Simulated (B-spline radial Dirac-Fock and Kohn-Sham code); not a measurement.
**Binding energies of Db⁺ at several levels of theory**

System: Db⁺, configuration [Rn] 5f14 6d2 7s2 (predicted ground configuration).

The density-functional columns are spherical, spin-unpolarised Dirac-Kohn-Sham results without Breit or QED terms: −ε is minus the orbital energy of the initial state and ΔSCF the difference of two total energies. The reference in the last column comes from Dirac-Fock (average of configuration) total-energy differences with a finite nucleus, the Breit interaction including its frequency dependence, and self-energy and vacuum-polarisation corrections. All numbers are from a B-spline atomic structure program, in eV; a selection of levels is shown. For the 1s level of heavy atoms much of the gap between ΔSCF and the reference is the Breit and QED part, -1185.9 eV here; for other levels the error of the functional can be larger.

```
     level    LDA −ε  LDA ΔSCF    PBE −ε  PBE ΔSCF  Dirac-Fock
    K (1s)  160970.0  161944.4  161083.8  162062.7    160740.3
   L1 (2s)   31723.8   31914.1   31744.3   31934.3     31900.8
L2 (2p1/2)   30812.6   31069.7   30823.8   31080.9     30882.2
L3 (2p3/2)   23249.2   23426.8   23252.4   23429.7     23406.5
   M1 (3s)    8340.5    8396.4    8346.1    8401.8      8471.9
M2 (3p1/2)    7904.8    7966.7    7907.5    7969.3      8003.1
M3 (3p3/2)    6103.5    6152.6    6104.2    6153.1      6209.5
M4 (3d3/2)    5416.8    5477.1    5416.6    5476.9      5496.2
M5 (3d5/2)    5084.9    5141.4    5084.7    5141.1      5169.3
   N1 (4s)    2291.6    2314.8    2293.9    2317.2      2371.4
N2 (4p1/2)    2083.8    2107.5    2084.9    2108.6      2150.2
N3 (4p3/2)    1584.0    1604.2    1584.8    1604.9      1648.9
N4 (4d3/2)    1257.1    1277.9    1257.2    1277.9      1305.6
N5 (4d5/2)    1171.3    1191.2    1171.3    1191.2      1219.4
N6 (4f5/2)     740.3     761.9     739.8     761.4       766.4
N7 (4f7/2)     715.8     737.0     715.3     736.5       742.5
   O1 (5s)     556.1     567.6     555.8     567.3       589.2
O2 (5p1/2)     466.9     478.2     466.4     477.6       493.6
O3 (5p3/2)     331.0     341.2     331.3     341.4       360.7
O4 (5d3/2)     200.7     210.4     200.7     210.3       220.3
O5 (5d5/2)     180.9     190.3     181.0     190.4       200.6
O6 (5f5/2)     33.86     41.98     33.70     41.81       39.62
O7 (5f7/2)     30.51     38.51     30.37     38.34       36.38
   P1 (6s)     92.24     99.40     91.90     99.02       103.4
P2 (6p1/2)     63.85     70.63     63.45     70.19       70.55
P3 (6p3/2)     40.98     46.97     40.68     46.64       46.69
 P4,5 (6d)     10.97     15.48     10.67     15.14       14.11
   Q1 (7s)     13.62     17.26     13.36     16.95       14.96
```

Question: Order the estimates of the K (1s) level by their distance from the Dirac-Fock value, nearest first.
A. PBE ΔSCF
B. LDA −ε
C. PBE −ε
D. LDA ΔSCF

Answer: B (229.7 eV), C (343.5 eV), D (1204.1 eV), A (1322.5 eV).

An eigenvalue near the reference for a deep level is a cancellation of errors: it lacks relaxation, carries self-interaction and omits Breit and QED terms.

Values without a named source are computed, but for edge energies of neutral atoms, which are taken from tables.
